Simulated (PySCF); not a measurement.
Cost against size for one kind of job: GIAO PBE0/pcSseg-1 NMR shielding, non-relativistic, gas phase in PySCF; work: shieldings, charges and field gradients. Hardware: Arm Neoverse N1, one thread, shared host. Other jobs ran on the host; a repeat could differ by tens of per cent or more. Peak memory is the resident size of the whole Python process, interpreter and libraries included.

| species (SMILES) | atoms | electrons | basis functions | SCF cycles | wall time | peak memory |
| --- | --- | --- | --- | --- | --- | --- |
| C=C(C)B[SiH2]Br | 14 | 80 | 173 | 12 | 45 s | 0.80 GiB |
| C=C[SiH2]CBBr | 14 | 80 | 173 | 12 | 46 s | 0.74 GiB |
| O=CO[Si](O)(O)B(O)O | 14 | 78 | 185 | 14 | ? | ? |
| [BH3-][N+](C)(C)[SiH2]CC | 23 | 66 | 206 | 13 | 73 s | 0.94 GiB |
| CC(C)[NH2+][BH2-]C[SiH3] | 23 | 66 | 206 | 12 | ? | ? |
| CC#C[C@@H](F)/C=C/[C@@H](C)F | 20 | 76 | 220 | 14 | ? | ? |
| C#C[Si@@H](F)[Se]CCC=C | 18 | 102 | 229 | 12 | 83 s | 0.96 GiB |
| C#CC/C=C(/CF)[SiH2][SeH] | 18 | 102 | 229 | 13 | 1.7 min | 0.96 GiB |
| CC#C[Si@@]([SiH3])(C#N)C[SiH3] | 20 | 90 | 229 | 15 | 93 s | 1.1 GiB |

Question: Estimate the withheld figures.

Answer: `O=CO[Si](O)(O)B(O)O`: 48 s, 0.83 GiB; `CC(C)[NH2+][BH2-]C[SiH3]`: 69 s, 1.0 GiB; `CC#C[C@@H](F)/C=C/[C@@H](C)F`: 80 s, 0.97 GiB.
